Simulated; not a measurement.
The chlorine ion Cl4+, 13 electrons, occupied as [Ne] 3s2 4f1 (not the ground configuration). Calculated with a radial shooting solver on a logarithmic mesh with Libxc functionals: scalar-relativistic Kohn-Sham, Wu-Cohen GGA, spin-polarised, spherical densities, finite nucleus; open shells are filled with parallel spins first; Fermi nuclear charge, rms radius 3.3654 fm.

Normalised radial functions P(r) = r R(r), r in bohr:

| r | 2s down | 2s up | 2p down |
|---|---|---|---|
| 0.005656 | 0.2010 | 0.2010 | 0.0050 |
| 0.007364 | 0.2535 | 0.2535 | 0.0084 |
| 0.009589 | 0.3167 | 0.3167 | 0.0138 |
| 0.01239 | 0.3885 | 0.3885 | 0.0223 |
| 0.01613 | 0.4719 | 0.4719 | 0.0365 |
| 0.02083 | 0.5580 | 0.5580 | 0.0583 |
| 0.02713 | 0.6440 | 0.6440 | 0.0935 |
| 0.03505 | 0.7113 | 0.7113 | 0.1458 |
| 0.04563 | 0.7427 | 0.7427 | 0.2261 |
| 0.05942 | 0.7065 | 0.7065 | 0.3424 |
| 0.07676 | 0.5752 | 0.5752 | 0.4972 |
| 0.09995 | 0.3130 | 0.3130 | 0.7030 |
| 0.1291 | -0.0704 | -0.0704 | 0.9393 |
| 0.1681 | -0.5649 | -0.5649 | 1.1936 |
| 0.2172 | -1.0557 | -1.0557 | 1.4035 |
| 0.2828 | -1.4405 | -1.4405 | 1.5166 |
| 0.3682 | -1.5710 | -1.5710 | 1.4661 |
| 0.4756 | -1.4062 | -1.4062 | 1.2467 |
| 0.6193 | -1.0126 | -1.0126 | 0.8954 |
| 0.8 | -0.5791 | -0.5791 | 0.5332 |
| 1.042 | -0.2418 | -0.2418 | 0.2424 |
| 1.346 | -0.0725 | -0.0725 | 0.0826 |
| 1.752 | -0.0130 | -0.0130 | 0.0178 |
| 2.282 | -0.0013 | -0.0013 | 0.0022 |
| 2.947 | -0.0001 | -0.0001 | 0.0001 |
| 3.838 | 0.0000 | 0.0000 | 0.0000 |
| 4.957 | 0.0000 | 0.0000 | 0.0000 |
| 6.455 | 0.0000 | 0.0000 | 0.0000 |
| 8.338 | 0.0000 | 0.0000 | 0.0000 |
| 10.86 | 0.0000 | 0.0000 | 0.0000 |

2s down: eigenvalue -327.66 eV, 1 radial node at r = 0.124 bohr, <r> = 0.442 bohr, 90 % of the charge inside 0.691 bohr. 2s up: eigenvalue -327.66 eV, 1 radial node at r = 0.124 bohr, <r> = 0.442 bohr, 90 % of the charge inside 0.691 bohr. 2p down: eigenvalue -267.40 eV, 0 radial nodes, <r> = 0.403 bohr, 90 % of the charge inside 0.669 bohr.

Cost: the run behind this took 0.17 s (wall time) on one thread of Arm Neoverse N1. The host was shared, so the time is rough.
